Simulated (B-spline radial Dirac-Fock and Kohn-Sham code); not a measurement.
These are calculated numbers from an atomic code on a B-spline grid; the model is relaxed Dirac-Fock hole states (ΔSCF) with Breit and QED corrections and a finite nucleus. No correlation.

**Question.** An atom or ion in its tabulated ground configuration has these computed binding energies (the last is its least bound level). Which is it?

| level | binding energy (eV) |
| --- | --- |
| K | 43295.0 |
| L1 | 8105.9 |
| L2 | 7714.6 |
| L3 | 7235.0 |
| M1 | 2671.7 |
| M3 | 2404.9 |
| M4,5 | 2121.4 |

**Answer.** Pr³²⁺: Z = 59 with 27 electrons, [Ar] 3d9. The hydrogen-like estimate √(E/Ry) = 56.4 for the K level lies 2.6 below Z (screening lowers it, relativity raises it); the outermost level, at 2121.4 eV, points to the charge.

**Question.** Identify the element and charge state from the binding energies below (tabulated ground configuration; the least bound level is included).

| level | binding energy (eV) |
| --- | --- |
| 1s | 98991.7 |
| 2s | 22579.4 |
| 2p1/2 | 21943.7 |
| 3s | 8990.4 |
| 3p | 8317.9 |

**Answer.** Po⁶⁸⁺: Z = 84 with 16 electrons, [Ne] 3s2 3p4. The hydrogen-like estimate √(E/Ry) = 85.3 for the K level lies 1.3 above Z (screening lowers it, relativity raises it); the outermost level, at 8317.9 eV, points to the charge.
